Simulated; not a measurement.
Task: These are the eigenvalues of the occupied orbitals of an atom or ion with whole-number occupations (hartree). Method: Dirac Kohn-Sham, LDA (Slater exchange, VWN5 correlation), spin-unpolarised, spherical densities, point nucleus; computed with a radial shooting solver on a logarithmic mesh with Libxc functionals.

1s1/2: -3925.223
2s1/2: -723.8818
2p1/2: -697.3090
2p3/2: -577.9453
3s1/2: -180.4482
3p1/2: -168.3855
3p3/2: -141.1334
3d3/2: -121.7812
3d5/2: -116.1577
4s1/2: -44.78613
4p1/2: -39.41590
4p3/2: -32.42516
4d3/2: -23.79854
4d5/2: -22.50303
4f5/2: -11.18608
4f7/2: -10.85975
5s1/2: -9.60934
5p1/2: -7.58456
5p3/2: -6.00563
5d3/2: -3.06045
5d5/2: -2.83247
6s1/2: -1.48639
6p1/2: -0.92433
6p3/2: -0.67501
7s1/2: -0.14825
6d3/2: -0.09307

Which element is it, and in what charge state? The configuration may be excited. Open shells, if any, fill j = l - 1/2 first.

Result: Z = 89, actinium, charge 0: Ac in [Rn] 6d1 7s2. The list shows which subshells hold electrons but not how many an open one holds; the 1s level, -3925.2 hartree, gives Z - s = 88.6 by -(Z - s)^2/2, which with screening and relativity narrows Z to a few neighbours, and the depths of the outer levels then fix element, charge and occupations together.

Run time: the calculation behind this took 0.21 s (wall time) on one thread (processor not recorded).
